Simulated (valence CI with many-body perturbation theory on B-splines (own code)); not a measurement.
The numbers below are computed, except where a source is named.
# Fl41+: what the settings do

Level of theory: relativistic CI+MBPT: five valence electrons over a frozen Dirac-Fock core [Xe] 4f14, a basis of 6 s, 6 p, 5 d, 5 f, 1 g functions for each j, with the one-electron correlation potential Σ1 (screened to all orders), the two-electron term Σ2, the three-electron term Σ3, Breit, model QED; selected single and double excitations, second order for the rest, scaled by the run's own slope (own B-spline code, finite nucleus).

The last digits are not significant, and no measured levels were compared; by estimate large intervals hold to a few tenths of a per cent, small ones and those within an open d or f shell to about a per cent. Only levels of the ground parity were solved; by the run's estimate the other parity begins above the list, which can be wrong where configurations are misplaced. The start configuration was taken from a lighter ion of the sequence.

The reference run has the lowest level (5d3/2^4 5d5/2) J=5/2 and an ionisation energy of 1526.22 eV. Its largest variational space holds 9999 state functions.

Levels are named by their leading jj configuration (3d3/2^4 stands for four electrons in 3d with j = 3/2), which in mixed levels can hold well under half, so a name can repeat and another be missing. Letters in brackets count levels of one name in rising energy.

Changed runs:
A. box radius (bohr) 4.4869 → 2.51
B. scale of Σ1 1 → 0.8
C. selection threshold (hartree) 2e-08 → 1e-05
D. Davidson iteration limit 60 → 2 (bad on purpose)

Excitation energies of the reference run in cm⁻¹, and shifts in cm⁻¹:

| Level | Reference | A | B | C | D |
| --- | --- | --- | --- | --- | --- |
| (5d3/2^3 5d5/2^2) J=5/2 [a] | 318305 | +0.1 | -491 | +19 | 0 |
| (5d3/2^3 5d5/2^2) J=7/2 [a] | 349027 | +1.4 | -489 | +22 | 0 |
| (5d3/2^3 5d5/2^2) J=3/2 [a] | 353439 | +1.0 | -489 | +68 | -0.1 |
| (5d3/2^3 5d5/2^2) J=11/2 | 357014 | +0.9 | -491 | +107 | +0.1 |
| (5d3/2^3 5d5/2^2) J=9/2 | 369228 | +1.0 | -493 | +20 | +0.1 |
| (5d3/2^3 5d5/2^2) J=5/2 [b] | 378808 | +1.1 | -493 | +27 | +0.5 |
| (5d3/2^3 5d5/2^2) J=7/2 [b] | 389565 | +2.0 | -493 | +20 | +0.2 |
| (5d3/2^3 5d5/2^2) J=1/2 | 390354 | +1.2 | -498 | +86 | -0.2 |
| (5d3/2^3 5d5/2^2) J=3/2 [b] | 438886 | +1.5 | -497 | +92 | -0.1 |
| (5d3/2^2 5d5/2^3) J=5/2 [a] | 663820 | +1.7 | -976 | +39 | 0 |
| (5d3/2^2 5d5/2^3) J=7/2 [a] | 688972 | +1.4 | -980 | +52 | +0.1 |
| (5d3/2^2 5d5/2^3) J=11/2 | 694123 | +2.0 | -981 | +137 | +0.2 |
| Ionisation energy (eV) | 1526.22 | +0.0024 | -0.48 | -0.0035 | -3e-05 |

Run D: The Davidson iterations stopped at their limit.

Run times: 5 timed runs behind this (1 unconverged or failed) lasted 62 to 85 s of wall time each (median 81 s), on one thread of Arm Neoverse V1. The hosts were shared with other jobs, which can slow a run.
